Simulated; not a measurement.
# Nudged elastic band run: ClH$_{3}$Sn

Input:

```yaml
crystal:
  periodic: [false, false, false]
  atoms:
    - { symbol: Sn, position_ang: [-0.125941, -0.075913, 0.110328] }
    - { symbol: Cl, position_ang: [1.503198, 0.906017, -1.316334] }
    - { symbol: H, position_ang: [-0.807748, -1.392106, -0.768194] }
    - { symbol: H, position_ang: [-1.282057, 1.155889, 0.450355] }
    - { symbol: H, position_ang: [0.712648, -0.593887, 1.523846] }
basis:
  gaussian: { orbitals: def2-SVP }
hamiltonian:
  xc: pbe
  dispersion: d4
neb:
  order_check: false
  images: 5
  f_tol: 0.05
  max_iterations: 60
  final_atoms:
    - { symbol: Sn, position_ang: [-0.78500832, -0.29986125, 0.9840092] }
    - { symbol: Cl, position_ang: [0.76199124, -0.0609613, -1.50650813] }
    - { symbol: H, position_ang: [0.20539829, -1.05898299, -2.12808866] }
    - { symbol: H, position_ang: [-0.9834309, 1.48484968, 0.84668272] }
    - { symbol: H, position_ang: [0.8011497, -0.06504415, 1.80390586] }
  initial_path:
    images:
      - { positions_ang: [[-0.125941, -0.075913, 0.110328], [1.503198, 0.906017, -1.316334], [-0.807748, -1.392106, -0.768194], [-1.282057, 1.155889, 0.450355], [0.712648, -0.593887, 1.523846]] }
      - { positions_ang: [[-0.29011542, -0.1842395, 0.25787747], [1.38259325, 0.69559991, -1.39249096], [-0.56682648, -1.25117207, -1.02892592], [-1.24344663, 1.20647446, 0.56642403], [0.71789528, -0.4666628, 1.59711639]] }
      - { positions_ang: [[-0.45428984, -0.292566, 0.40542693], [1.26198849, 0.48518282, -1.46864792], [-0.32590495, -1.11023814, -1.28965785], [-1.20483625, 1.25705992, 0.68249306], [0.72314256, -0.33943859, 1.67038678]] }
      - { positions_ang: [[-0.61846426, -0.4008925, 0.5529764], [1.14138374, 0.27476573, -1.54480488], [-0.08498343, -0.96930421, -1.55038977], [-1.16622588, 1.30764537, 0.79856209], [0.72838984, -0.21221439, 1.74365716]] }
      - { positions_ang: [[-0.67397895, -0.36721542, 0.696654], [1.01491957, 0.16285672, -1.5320393], [0.01181048, -0.99919714, -1.74295607], [-1.10529422, 1.36671348, 0.8146023], [0.75264313, -0.16315764, 1.76374006]] }
      - { positions_ang: [[-0.72949364, -0.33353834, 0.8403316], [0.8884554, 0.05094771, -1.51927371], [0.10860438, -1.02909006, -1.93552236], [-1.04436256, 1.42578158, 0.83064251], [0.77689641, -0.11410089, 1.78382296]] }
      - { positions_ang: [[-0.78500832, -0.29986125, 0.9840092], [0.76199124, -0.0609613, -1.50650813], [0.20539829, -1.05898299, -2.12808866], [-0.9834309, 1.48484968, 0.84668272], [0.8011497, -0.06504415, 1.80390586]] }
```

Run as:

```bash
$ dft run input.yaml --threads 1 --pin off --max-ram 2048MiB --backend cpu --events-out ev --progress --plain --runs-dir out
```

Output, in part (warnings, iteration lines, the closing report on the highest movable image, with atoms numbered from 0):

```
NEB end point (image 0): max|allowed force component| = 6.088e-3 eV/Å (the criterion of neb.relax_end_points is 1.000e-2)
NEB end point (image 6): max|allowed force component| = 7.476e-3 eV/Å (the criterion of neb.relax_end_points is 1.000e-2)
NEB iter   1: max|band force component| = 2.324e0 eV/Å  barrier→ = 2.0844 eV  barrier← = 0.8372 eV  Δτ_max = 0.2000 Å  (162 SCF iters)
NEB iter   2: max|band force component| = 1.035e0 eV/Å  barrier→ = 1.7185 eV  barrier← = 0.4712 eV  Δτ_max = 0.2000 Å  (138 SCF iters)
NEB iter   3: max|band force component| = 8.403e-1 eV/Å  barrier→ = 1.7265 eV  barrier← = 0.4793 eV  Δτ_max = 0.0509 Å  (125 SCF iters)
NEB iter   4: max|band force component| = 4.307e-1 eV/Å  barrier→ = 1.7202 eV  barrier← = 0.4729 eV  CI = image 3  Δτ_max = 0.1225 Å  (124 SCF iters)
NEB iter   5: max|band force component| = 2.583e-1 eV/Å  barrier→ = 1.6728 eV  barrier← = 0.4256 eV  CI = image 3  Δτ_max = 0.0280 Å  (124 SCF iters)
NEB iter   6: max|band force component| = 7.388e-2 eV/Å  barrier→ = 1.6669 eV  barrier← = 0.4197 eV  CI = image 3  Δτ_max = 0.0101 Å  (122 SCF iters)
NEB iter   7: max|band force component| = 1.126e-2 eV/Å  barrier→ = 1.6668 eV  barrier← = 0.4195 eV  CI = image 3  Δτ_max = 0.0000 Å  (237 SCF iters)
Total energy: -18392.24743571 eV, -675.9026265492 hartree
Atom 0 at    -0.479184    -0.281587     0.449822 Å, force    -0.002472    -0.016376    -0.003045 eV/Å
Atom 1 at     1.111711     0.275726    -1.651102 Å, force    -0.000556    -0.003596    -0.007847 eV/Å
Atom 2 at    -0.089804    -0.882366    -1.228710 Å, force     0.003653     0.009667     0.001658 eV/Å
Atom 3 at    -1.249692     1.269030     0.698215 Å, force    -0.002143     0.008302     0.001360 eV/Å
Atom 4 at     0.707069    -0.380802     1.731777 Å, force     0.001519     0.002003     0.007873 eV/Å
Dipole moment:    -0.307636    -0.175555     0.297089 e Å
```

It converged. A vibrational analysis at the climbing image gives one clearly imaginary mode, 799i cm⁻¹: a first-order saddle point. The orbitals stay closed-shell, which can raise the energy where a bond breaks towards radicals; this wasn't checked here.

Final band (atoms are numbered from 1 in the order of the input):

| image | path coordinate (Å) | energy (kJ/mol) | Sn1–H3 (Å) | Cl2–H3 (Å) |
| --- | --- | --- | --- | --- |
| 0 | 0.00 | 0.0 | 1.72 | 3.30 |
| 1 | 0.50 | 24.3 | 1.70 | 2.81 |
| 2 | 0.99 | 104.9 | 1.70 | 2.25 |
| 3 | 1.49 | 160.8 | 1.82 | 1.72 |
| 4 | 1.96 | 134.0 | 2.26 | 1.35 |
| 5 | 2.43 | 125.5 | 2.81 | 1.30 |
| 6 | 2.90 | 120.3 | 3.35 | 1.30 |

Run time: 46 s on 1 CPU thread of a shared host.
